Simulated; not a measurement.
Input (PBE0/def2-QZVPP): A basis named .json is the Basis Set Exchange file of that set.

Input:
```yaml
crystal:
  periodic: [false, false, false]
  atoms:
    - {symbol: C, position_ang: [-1.63748022, 0.22159966, 0.21957058]}
    - {symbol: C, position_ang: [-1.17788793, -1.13643437, -0.35019408]}
    - {symbol: C, position_ang: [0.28498101, -1.15539166, -0.06792727]}
    - {symbol: C, position_ang: [0.78509886, 0.17864349, 0.38158323]}
    - {symbol: C, position_ang: [-0.39908836, 1.11455467, 0.07449747]}
    - {symbol: N, position_ang: [2.01625487, 0.59496840, -0.30586982]}
    - {symbol: H, position_ang: [-1.89679852, 0.10808189, 1.27538097]}
    - {symbol: H, position_ang: [-2.51299169, 0.62409784, -0.29037531]}
    - {symbol: H, position_ang: [-1.71716644, -1.98632382, 0.08001611]}
    - {symbol: H, position_ang: [-1.36823760, -1.17854031, -1.43372994]}
    - {symbol: H, position_ang: [0.92428644, -2.01780013, -0.20065359]}
    - {symbol: H, position_ang: [0.93045744, 0.15460298, 1.47970341]}
    - {symbol: H, position_ang: [-0.42434921, 1.99399025, 0.72014242]}
    - {symbol: H, position_ang: [-0.29338341, 1.45482222, -0.95858501]}
    - {symbol: H, position_ang: [2.37222392, 1.45096447, 0.10754213]}
    - {symbol: H, position_ang: [2.73843474, -0.10650474, -0.18353181]}
basis:
  gaussian:
    orbitals: def2-QZVPP.json
hamiltonian:
  xc: {name: PBE0}
magnetization: {spin_polarized: true, initial_magnetization: 1}
```

End of the output:

```
WARN dft: RAYON_NUM_THREADS=12 ignored (pool sized by the plan → 12); use --threads N
Functional definition: PBE0
integrals: 1.22 GiB planned
1666 factors; their error is unknown
0.91 GiB of the device are held for the grids
5.71 GiB of device memory are held for the factors and their scratch space
mean field: 9.29 GiB planned
mean field evaluation 1: about -6816.9920 eV, gradient 5.6e1 eV
mean field evaluation 2: about -6802.9178 eV, gradient 7.8e1 eV
mean field evaluation 4: about -6831.3766 eV, gradient 2.8e0 eV
mean field evaluation 8: about -6831.4179 eV, gradient 8.9e-2 eV
mean field evaluation 16: about -6831.4140 eV, gradient 8.0e-4 eV
mean field -6831.41404844 eV, -251.0498357812 hartree, gradient 7.9e-5 eV, S^2 0.755514; 0 other end points of the search recorded, 0 dependent functions left out
reference -6831.41409155 eV, -251.0498373656 hartree; 24, 23 occupied and 618, 619 virtual orbitals, 1666 factors
Total energy: -6831.41409155 eV, -251.0498373656 hartree
```
